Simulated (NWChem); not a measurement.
|  | SMILES | formula | geometry optimised at |
|---|---|---|---|
| A | C=[C](F)[GeH3] | C2H5FGe | PBE0/def2-SVP |
| B | [NH2][Sn][Cl] | SnNH2Cl, singlet | PBE-D3(BJ)/def2-SVP |
| C | FB(S)S | BH2S2F | PBE0/def2-SVP |
| D | [Pb]([OH])[I] | PbHOI, singlet | PBE0/def2-SVP |

Rank by dipole moment, lowest first, as NWChem gives it at M06/def2-SVP; def2 core potentials past Kr. Flexible species stand in one conformer each, which need not be the lowest.

A (1.33 D), C (2.41 D), B (3.34 D), D (5.09 D)
